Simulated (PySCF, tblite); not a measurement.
Isomers of C2H6Cl3Si2 (doublet state), one GFN2-xTB conformer each. Single-point energies are computed at B3LYP/pcH-1 (PySCF, gas phase, no added dispersion term), electronic only. GFN2-xTB treats the open shell by occupation alone, and not every SCF solution was tested for stability.

```tsv
SMILES	GFN2-xTB relative energy (kcal/mol)
[SiH3][CH][Si@H](Cl)C(Cl)Cl	10.6
[SiH2]C[Si@H](Cl)C(Cl)Cl	3.8
[SiH3]C[Si](Cl)C(Cl)Cl	0.0
```

Conformers: `[SiH3:1][CH:2][Si@H:3]([Cl:4])[CH:5]([Cl:6])[Cl:7]` (doublet state) with Si1–C2–Si3–Cl4 163°, C2–Si3–C5–Cl6 -66°; `[SiH2:1][CH2:2][Si@H:3]([Cl:4])[CH:5]([Cl:6])[Cl:7]` (doublet state) with H–Si1–C2–Si3 61° and -68°, Si1–C2–Si3–Cl4 -71°, C2–Si3–C5–Cl6 180°; `[SiH3:1][CH2:2][Si:3]([Cl:4])[CH:5]([Cl:6])[Cl:7]` (doublet state) with Si1–C2–Si3–Cl4 66°, C2–Si3–C5–Cl6 73°.

What does B3LYP/pcH-1 give for the same structures?

```csv
SMILES,B3LYP/pcH-1 E (Eh),B3LYP/pcH-1 (kcal/mol),GFN2-xTB (kcal/mol),point group
[SiH3]C[Si](Cl)C(Cl)Cl,-2039.45647,0.0,0.0,C1
[SiH2]C[Si@H](Cl)C(Cl)Cl,-2039.45617,0.2,3.8,C1
[SiH3][CH][Si@H](Cl)C(Cl)Cl,-2039.44170,9.3,10.6,C1
```

Both levels put the same isomer lowest; measured from each level's own lowest isomer, the values differ by up to 3.6 kcal/mol ([SiH2]C[Si@H](Cl)C(Cl)Cl: 3.8 against 0.2). Neighbours under 5.0 kcal/mol apart ([SiH3]C[Si](Cl)C(Cl)Cl and [SiH2]C[Si@H](Cl)C(Cl)Cl) can change places with a better method, another conformer or zero-point energy.

What happens when harmonic zero-point energies from GFN2-xTB frequencies are added?

```
                     SMILES  ZPE (kcal/mol)  electronic (kcal/mol)  with ZPE (kcal/mol)
     [SiH3]C[Si](Cl)C(Cl)Cl            44.4                    0.0                  0.1
   [SiH2]C[Si@H](Cl)C(Cl)Cl            44.0                    0.2                  0.0
[SiH3][CH][Si@H](Cl)C(Cl)Cl            41.3                    9.3                  6.4
```

The zero-point energies span 3.1 kcal/mol. [SiH2]C[Si@H](Cl)C(Cl)Cl becomes the lowest.

As an exercise, what shares would exp(−E/RT) give at 2000 K from these electronic energies alone (no entropy, no degeneracies)?

RT = 3.974 kcal/mol: [SiH3]C[Si](Cl)C(Cl)Cl 48.8 %, [SiH2]C[Si@H](Cl)C(Cl)Cl 46.5 %, [SiH3][CH][Si@H](Cl)C(Cl)Cl 4.7 %.

Wall-clock times with 13 atoms in the input: PySCF (3 runs), 90 s to 3.1 min each. They ran on one thread of various Arm Neoverse processors. The hosts were shared, so the times are rough.
